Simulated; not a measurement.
**Ligand exchange: C5H10 + CH4O2Sn → C4H8O + C2H6OSn**

Species: C5H10 (1-pentene) `C=CCCC`, singlet; CH4O2Sn `C[O][Sn][OH]`, singlet; C4H8O (3-buten-1-ol) `C=CCCO`, singlet; C2H6OSn `C[O][Sn][CH3]`, singlet. The partners trade CH3 for OH: C–CH3 and Sn–OH bonds give way to C–OH and Sn–CH3.

Shapes, held fixed at every level: PBE0-D4/def2-TZVP. Flexible molecules stand in one conformer, not always the lowest. Programs: an electronic-structure code. Electronic energies: no zero-point or thermal term.

| level | kind | ΔE (kJ/mol) | less CCSD(T)/def2-TZVPP | core time (sum over the molecules) |
| --- | --- | --- | --- | --- |
| r2SCAN-D4/def2-TZVPP | meta-GGA | +145.8 | +5.1 | 58 s |
| B3LYP-D4/def2-TZVPP | global hybrid | +145.0 | +4.3 | 63 s |
| PBE0-D4/def2-TZVPP | global hybrid | +139.0 | -1.7 | 40 s |
| wB97M-V/def2-TZVPP | range-separated hybrid | +142.7 | +2.0 | 2.3 min |
| B2PLYP/def2-TZVPP | double hybrid | +148.8 | +8.1 | 76 s |
| MP2/def2-TZVPP | perturbation theory | +150.3 | +9.6 | – |
| CCSD/def2-TZVPP | coupled cluster or CI | +140.7 | 0.0 | – |
| CCSD(T)/def2-TZVPP | coupled cluster or CI | +140.7 | 0.0 | 47 min |

The highest level, CCSD(T)/def2-TZVPP, gives ΔE = +140.7 kJ/mol; the levels span +139.0 to +150.3. The column of differences is taken from that level and isn't an error. No measured value is set beside it here. For atoms past krypton def2 sets carry core potentials with scalar relativity. Correlated rows may include outer-core shells of Sn, which these sets cover unevenly. Core time is wall time times threads, on shared x86 and Arm servers, and rough.

Run times: 26 timed runs behind this (inputs of 8 to 15 atoms) took 2.7 s to 14 min of wall time each (median 6.5 s), on 2 to 4 threads of AMD EPYC 7R13 or Arm Neoverse V1, plus one NVIDIA H100 GPU for 3 of the runs. The hosts and some GPUs were shared, and the program was a development build.
